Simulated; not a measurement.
The numbers below are computed, except where a source is named.
Coulomb parameter of the 5f shell of the einsteinium ion Es3+ in the model configuration [Rn] 5f9 7p1, as a second difference U = [E(n + 0.5) + E(n - 0.5) - 2 E(n)] / (0.5)^2 with all orbitals relaxed. "Bare": the charge of the atom changes with n. "Screened": the 7p shell takes up the change at fixed total charge, which measures U(5f,5f) + U(7p,7p) - 2 U(5f,7p). Level of theory: Dirac Kohn-Sham, BLYP, spin-unpolarised, spherical densities, point nucleus; open shells are shared between the two j in proportion to 2j + 1 (a radial shooting solver on a logarithmic mesh with Libxc functionals). Estimate both.

Answer. U(bare) = 16.090 eV, U(screened by 7p) = 6.312 eV.

Time and hardware: 5 timed runs behind this took 0.22 to 0.23 s of wall time each (median 0.22 s), on one thread of Arm Neoverse V2. The hosts were shared, so the times are rough.
